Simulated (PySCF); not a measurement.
Computed properties of Al(Me)(OH)(PH2) (CH6AlOP), SMILES [Al]([PH2])([OH])[CH3]

Al(Me)(OH)(PH2) (CH₆AlOP), SMILES [CH3][Al]([OH])[PH2]. Geometry optimised at B3LYP-D3(BJ)/def2-SVP. The structure was generated by enumeration; whether it is a known compound was not checked. The values are those of a single conformer. All values are computed for the isolated molecule unless a solvent is named; none is compared with measurement here.

**Structure.** All 24 harmonic modes at B3LYP-D3(BJ)/def2-SVP (PySCF) are real, so it is a minimum. With heavy atoms numbered as in [Al:1]([CH3:2])([OH:6])[PH2:8], the shortest bond between them is Al1–O6 at 1.710 Å and the longest Al1–P8 at 2.348 Å.

**Vibrations.** The strongest infrared lines (harmonic, unscaled, degenerate partners summed) lie at 703 cm⁻¹ (137 km/mol, H 64 %, C 21 %, Al 12 %), 535 cm⁻¹ (117 km/mol, H 89 %, O 8 %), 378 cm⁻¹ (109 km/mol, H 77 %, O 10 %). The softest mode is at 36 cm⁻¹ and the zero-point energy is 41.4 kcal/mol.

**Electronic structure.** PBE0/def2-TZVP (PySCF) places the frontier levels at -7.04 and -0.42 eV, a gap of 6.62 eV, and gives a dipole moment of 0.64 D and a mean polarisability of 69.2 bohr³. PBE/def2-TZVP (PySCF) at the same geometry gives -5.94 and -1.18 eV, so its gap is 1.86 eV narrower. An orbital gap is neither the optical nor the fundamental gap.

**Excitations.** TDA-CAM-B3LYP/def2-SVPD (PySCF) has S1 at 5.61 eV (221 nm, f = 0.001, dark); the most intense of the 10 singlets computed lies at 5.74 eV (f = 0.12). T1 (TDA) is at 4.92 eV, 0.69 eV under S1. TDA-PBE/def2-SVPD (PySCF) puts S1 at 4.95 eV. No vertical singlet excitation falls in the visible range (under 3.1 eV).

**NMR.** GIAO shifts at KT2/pcSseg-1 (PySCF) (non-relativistic, atoms alike by connectivity averaged): ¹³C at -5.9 ppm against TMS; ¹H from 0.1 to 3.6 ppm against TMS.
